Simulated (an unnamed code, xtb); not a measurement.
## Ranking isomers of CH7BSeSi

10 gas-phase structures of CH7BSeSi, found in a search over its isomers (lower ones may exist). Each was relaxed with GFN2-xTB; where two conformers were screened, the lower at r2SCAN-D4/def2-SVP is listed:

A. `[SiH3]CB[SeH]`, a singlet
B. a singlet given by its coordinates
C. `BC[Se][SiH3]`, a singlet
D. `BC[SiH2][SeH]`, a singlet
E. `B[Se]C[SiH3]`, a singlet
F. `CB[Se][SiH3]`, a singlet
G. `[BH3-][SiH+][Se]C`, a singlet
H. a singlet given by its coordinates
I. `[BH3-][Si+](C)[SeH]`, a singlet
J. `B[Se][SiH2]C`, a singlet

B (Å):

```yaml
atoms:
  - { symbol: C, position_ang: [-0.3939, -1.2910, -1.2069] }
  - { symbol: B, position_ang: [-1.5339, -2.0967, -0.5206] }
  - { symbol: Se, position_ang: [-1.3811, 0.1510, -0.2540] }
  - { symbol: Si, position_ang: [-0.1306, 0.2378, 1.6715] }
  - { symbol: H, position_ang: [-1.3528, -2.5921, 0.5290] }
  - { symbol: H, position_ang: [-2.5208, -2.3108, -1.1157] }
  - { symbol: H, position_ang: [-0.4358, -1.0722, -2.2704] }
  - { symbol: H, position_ang: [0.6338, -1.3088, -0.8547] }
  - { symbol: H, position_ang: [0.9014, 1.2582, 1.4773] }
  - { symbol: H, position_ang: [0.4863, -1.0662, 1.8905] }
  - { symbol: H, position_ang: [-1.0528, 0.6076, 2.7395] }
```

Close contacts (Å): C1–B2 1.56, C1–Se3 1.99, B2–Se3 2.27, Se3–Si4 2.30, C1–H7 1.09, C1–H8 1.09, B2–H5 1.17, B2–H6 1.17, Si4–H9 1.46, Si4–H10 1.46, Si4–H11 1.46.

H (Å):

```xyz
11

C     0.4201   -0.2486   -1.2254
B    -1.3604   -2.1279    1.5710
Se   -2.8539   -0.8227    0.1085
Si   -0.9329    0.0889    0.0621
H    -1.3618   -3.1238    0.9607
H    -0.3279   -1.5304    1.5650
H    -1.9796   -2.0270    2.5558
H    -0.4979    1.1982    0.9114
H     0.2188   -1.1779   -1.7539
H     0.4614    0.5484   -1.9653
H     1.4068   -0.3302   -0.7720
```

Close contacts (Å): C1–Si4 1.90, B2–Se3 2.46, Se3–Si4 2.13, C1–H9 1.09, C1–H10 1.09, C1–H11 1.09, B2–H5 1.17, B2–H6 1.19, B2–H7 1.17, Si4–H8 1.46.

**Question.** Make a reasoned guess at their ranking by r2SCAN-D4/def2-SVP single-point energy.

**Answer.** Calculated order at r2SCAN-D4/def2-SVP: F (0.000), J (0.115), A (0.437), D (0.893), B (1.149), E (1.168), H (1.229), I (1.297), C (1.570), G (1.785) eV. Less than 1 kcal/mol parts B and E, so the order within that pair means little.

Energies above the lowest of each column, in eV; the last columns are at B3LYP-D3(BJ)/def2-SVP geometries and were run for some of them only (a dash: not run or not comparable):

```csv
structure,GFN2-xTB,HF/STO-3G,r2SCAN-D4/def2-SVP,B3LYP-D3(BJ)/def2-SVP,CCSD(T)/def2-SVP + ΔMP2/def2-TZVPP
F,0.000,0.015,0.000,0.000,0.000
J,0.075,0.000,0.115,0.089,0.017
A,0.841,0.783,0.437,0.431,–
D,0.817,1.062,0.893,–,–
B,0.780,1.163,1.149,–,–
E,0.979,1.189,1.168,–,–
H,0.624,2.565,1.229,–,–
I,1.043,2.136,1.297,–,–
C,0.928,1.453,1.570,–,–
G,1.018,2.565,1.785,–,–
```

CCSD(T)/def2-SVP + ΔMP2/def2-TZVPP has F and J within 1 kcal/mol of each other at the bottom, and every level picks one of them. Some further structures that were screened fall inside this span and aren't listed. Flexible structures stand in one conformer each, not always the lowest. Frequencies (B3LYP-D3(BJ)/def2-SVP) were run for F, J alone. ΔMP2 is the change of the MP2 energy from the smaller to the larger basis.

Over these structures GFN2-xTB departs from r2SCAN-D4/def2-SVP by 0.273 eV on average once a common shift is removed. The r2SCAN-D4/def2-SVP energy: about 2.6 s on a shared host. (unnamed code, xtb 6.7.1.)

Hardware for the timed runs behind this: 2 threads of Arm Neoverse V1. The machines were shared with other jobs. The unnamed code was a development build.
